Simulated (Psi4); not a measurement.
Psi4 was given this input:
```
memory 2 GB

molecule {
0 1
C     3.20696408   -0.89750351    1.04263522
C     2.03095893   -1.04531160    0.53277897
C     0.84220328   -1.18595245    0.02472311
C    -0.34930650   -0.48146406    0.56293136
F    -1.43100297   -1.29131066    0.60972699
Br   -0.84073878    1.05188416   -0.62012894
H     3.57328172   -1.54562957    1.82199877
H     3.87767281   -0.12645625    0.69979859
H     0.66381591   -1.81127809   -0.83937451
H    -0.19480519   -0.04939590    1.55613498
}

set {
  basis def2-sv(p)
}

energy('pbe')
print_variables()
```

What number of basis functions does PBE/def2-SV(P) (Psi4) give?

110

What nuclear repulsion energy does PBE/def2-SV(P) give?

371.7195 Eh

What total energy does PBE/def2-SV(P) give?

-2827.563863 Ha

Predict the dipole moment from PBE/def2-SV(P).

2.50 D

Roughly what does it cost on one core?

around 17 core-seconds (rough).
